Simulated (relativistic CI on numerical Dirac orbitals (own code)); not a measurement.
**Sensitivity of the levels of Hs XVIII to α and to the nuclear radius**

Calculated at this level of theory: Dirac-Coulomb-Breit CI, orbitals from a KLI potential per configuration, derivatives by finite differences, unscaled Slater integrals, QED left out (own radial code, finite nucleus).

CI space (outside the closed core [Xe] 4f14 5d10 6p6): 5f5 6s2, 5f4 6s2 7s, 5f3 6s2 7s2, 5f4 6s 7s2, 5f5 7s2. Levels of other configurations are missing.

With x = (α/α₀)² − 1 an excitation energy changes as ω = ω₀ + qx; K = 2q/ω₀ is the relative enhancement. Terms are leading LS components, so labels can repeat. The field-shift factor is F = δν/δ⟨r²⟩ for the transition from the lowest level.

Lowest level 5f5 6s2 4G°_5/2.

```
           Level  ω₀ (cm⁻¹)  q (cm⁻¹)     K  F (GHz/fm²)
 5f5 6s2 6H°_7/2    30137.5     37940  2.52         18.5
 5f5 6s2 6H°_5/2    35876.4     34880  1.94         18.3
 5f5 6s2 6F°_3/2    38565.3     35810  1.86         19.1
 5f5 6s2 6F°_1/2    43320.3     39830  1.84         21.3
 5f5 6s2 6H°_9/2    46820.3     46730     2         24.4
5f5 6s2 2L°_15/2    51213.1     33320   1.3         20.3
5f5 6s2 6H°_11/2    54008.9     42860  1.59         24.1
 5f5 6s2 6F°_7/2    56022.3     49370  1.76         26.7
5f5 6s2 4I°_13/2    57360.5     40200   1.4         23.7
 5f5 6s2 6F°_9/2    65957.2     48250  1.46         27.9
 5f5 6s2 6F°_5/2    72689.3     52950  1.46         30.6
5f5 6s2 4G°_11/2    75755.6     53300  1.41         31.3
 5f5 6s2 4I°_9/2    79149.7     64430  1.63         35.9
 5f5 6s2 6H°_5/2    79216.6     64890  1.64         36.1
 5f5 6s2 4F°_3/2    81891.9     70020  1.71         38.4
5f5 6s2 4M°_15/2    82367.2     73750  1.79         39.8
5f5 6s2 4K°_11/2    83294.2     69440  1.67         38.4
 5f5 6s2 6P°_3/2    84849.9     44890  1.06         29.6
5f5 6s2 6H°_13/2    84897.1     74810  1.76         40.6
 5f5 6s2 2P°_1/2    87179.4     65290   1.5         37.5
 5f5 6s2 4H°_7/2    89994.1     63720  1.42         37.3
5f5 6s2 4M°_17/2    90516.2     70360  1.55         39.9
 5f5 6s2 4G°_7/2    93451.3     68900  1.47         39.8
```

At this charge energies of transitions that change n are usually good to better than 1 %, and those within a shell (Δn = 0) to a few per cent. Terms inside the open d or f shell come out 10 to 20 % too wide with unscaled integrals.
